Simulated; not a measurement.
Program: an electronic-structure code. Geometries: PBE0-D4/def2-TZVP. ΔE: electronic, gas phase. CCSD(T)/CBS is the MP2 limit (def2-TZVPP, def2-QZVPP) plus CCSD(T) − MP2 in def2-TZVPP, frozen cores. Functionals use def2-TZVPP. B3LYP here is the variant with VWN-RPA as its local correlation; programs differ in this. For Ti outer-core shells are correlated without core-valence functions, which leaves a few kJ/mol of doubt a bond. Scalar relativity is left out up to krypton. One conformer a species, not always the lowest.

Reaction (ligand exchange at a Ti–N bond): `C[O][Ti]([F])([Cl])[NH]C(C)(C)C` + `CC(C)(C)O` → `C[O][Ti]([F])([Cl])[O]C(C)(C)C` + `CC(C)(C)N`

CCSD(T)/CBS gives -55.8 kJ/mol.

(1) Another level gave -62.7 kJ/mol. Which?
A. CAM-B3LYP/def2-TZVPP
B. HF/def2-TZVPP
C. revPBE-D4/def2-TZVPP
D. B3LYP-D4/def2-TZVPP

Largest T1 diagnostic among the species: 0.020, so the coupled-cluster value is less sure than usual.

Results:

(1) D. B3LYP-D4 -62.7, CAM-B3LYP -66.7, HF/def2-TZVPP -73.8, revPBE-D4 -58.0 kJ/mol.

In def2-TZVPP, CCSD(T) changes the Hartree–Fock value by +14.2 kJ/mol (the triples alone add +1.5 kJ/mol) and MP2 changes it by +16.0 kJ/mol. At CCSD(T), def2-SVP lies −10.3 kJ/mol from the extrapolated value and def2-TZVPP −3.8 kJ/mol. The D4 term adds +3.0 kJ/mol with B3LYP and +1.3 kJ/mol with PBE0; it sums over pairs of atoms, weighted by their polarisabilities, and B3LYP, whose exchange is more repulsive, gets the larger term.

CCSD(T)/CBS has its own doubt, a few kJ/mol and more with outer-core shells, so smaller differences from it don't rank the levels.

Wall-clock times of runs on species here (15 to 23 atoms): revPBE-D4/def2-TZVPP single point (4 runs), 2.5 to 11 s each on 4 to 6 threads, plus one NVIDIA H100 GPU for 2 of the runs; CCSD(T)/def2-TZVPP single point (4 runs), 2.8 to 17 min each on 4 to 6 threads, plus one NVIDIA H100 GPU for 2 of the runs. The processor was Arm Neoverse V1 (where recorded). Some hosts and some GPUs were shared with other jobs. The program was a development build.
